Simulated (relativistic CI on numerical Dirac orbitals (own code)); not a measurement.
**Radial parameters of Rf⁷⁵⁺**

Calculated at this level of theory: Dirac-Coulomb-Breit CI, KLI orbitals optimised for each configuration, model QED (radiative potential, 1s self-energy scaled to tabulated hydrogen-like ionisation energies), unscaled Slater integrals (own radial code, finite nucleus).

Slater integrals F^k, G^k are unscaled and averaged over j, outside the closed core [Ar]; ζ comes from projecting the Hamiltonian with its Breit term on Σ l·s of the shell.

- 3d10.4p: ζ(4p) = 3.4224e+06 cm⁻¹; <r>(4p) = 0.2473, <r^2>(4p) = 0.06983 (bohr units).
- 3d10.4d: ζ(4d) = 393290 cm⁻¹; <r>(4d) = 0.246, <r^2>(4d) = 0.06945 (bohr units).
- 3d10.4f: ζ(4f) = 88355 cm⁻¹; <r>(4f) = 0.2221, <r^2>(4f) = 0.05524 (bohr units).

Averages of the first 10 configurations, taken without configuration mixing, which lowers the lowest level and can move excited configurations by several eV; other configurations of the list can lie among them:

```
Configuration  Parity  States  Average energy above the lowest level (eV)
      3d10.4s    even       2                                         0.2
      3d10.4p     odd       6                                       608.5
      3d10.4d    even      10                                      1149.4
      3d10.4f     odd      14                                      1482.5
      3d10.5s    even       2                                      2616.4
      3d10.5p     odd       6                                      2909.3
      3d10.5d    even      10                                      3170.8
      3d10.5f     odd      14                                      3325.1
      3d10.5g    even      18                                      3405.1
      3d9.4s2    even      10                                      3586.8
```

The run behind this took 0.59 s on one thread (processor not recorded).
